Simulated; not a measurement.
Results of a calculation; reference values are marked as such.
Question: These are the eigenvalues of the occupied orbitals of an atom or ion with whole-number occupations (eV). Code: a radial shooting solver on a logarithmic mesh with Libxc functionals. Model: Dirac Kohn-Sham, LDA (Slater exchange, Perdew-Wang correlation), spin-unpolarised, spherical densities, finite nucleus; Fermi nuclear charge, rms radius of each element as measured or else 0.836 A^(1/3) + 0.57 fm.

| orbital | eigenvalue |
|---|---|
| 1s1/2 | -182061.2 |
| 2s1/2 | -36653.29 |
| 2p1/2 | -35706.17 |
| 2p3/2 | -25932.48 |
| 3s1/2 | -9760.003 |
| 3p1/2 | -9293.069 |
| 3p3/2 | -6940.802 |
| 3d3/2 | -6199.853 |
| 3d5/2 | -5788.106 |
| 4s1/2 | -2748.909 |
| 4p1/2 | -2520.975 |
| 4p3/2 | -1855.846 |
| 4d3/2 | -1497.966 |
| 4d5/2 | -1388.376 |
| 4f5/2 | -917.6946 |
| 4f7/2 | -885.6992 |
| 5s1/2 | -692.9664 |
| 5p1/2 | -591.9471 |
| 5p3/2 | -403.6849 |
| 5d3/2 | -255.9097 |
| 5d5/2 | -228.9878 |
| 6s1/2 | -116.1099 |
| 6p1/2 | -80.9730 |
| 5f5/2 | -56.6891 |
| 5f7/2 | -51.3209 |
| 6p3/2 | -44.4020 |
| 6d3/2 | -6.7130 |
| 6d5/2 | -4.3855 |

Which element is it, and in what charge state? The configuration may be excited. Open shells, if any, fill j = l - 1/2 first.

Answer: Z = 110, darmstadtium, charge 0: Ds in [Rn] 5f14 6d10. The list shows which subshells hold electrons but not how many an open one holds; the 1s level, -6690.6 hartree, gives Z - s = 115.7 by -(Z - s)^2/2, which with screening and relativity narrows Z to a few neighbours, and the depths of the outer levels then fix element, charge and occupations together.

The run behind this took 0.3 s of wall time on one thread (processor not recorded).
